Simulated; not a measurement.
H2O2Si, SMILES `O[Si]O` (charge 0, multiplicity 3).

Cartesian coordinates (Å):
SMILES: O[Si]O
```xyz
5

O      1.3881     0.0667     0.1486
Si    -0.0111    -0.7393    -0.2200
O     -1.3852     0.1233    -0.5528
H      1.9555     0.2541    -0.6037
H     -1.9473     0.2951     0.2073
```
Charge 0, spin multiplicity 3.

Frozen-core energies in 6-31g from the program at a geometry from PBE0-D3(BJ)/def2-TZVP; the HF reference has <S^2> = 2.01 and the T1 diagnostic is 0.018.

| level | energy (Ha) | difference from CCSDT(Q) (mHa) |
|---|---|---|
| HF | -439.67422 | 293.54 |
| MP2 | -439.95302 | 14.75 |
| CCSD | -439.96133 | 6.44 |
| CCSD(T) | -439.96611 | 1.65 |
| CCSDT(Q) | -439.96777 | 0.00 |
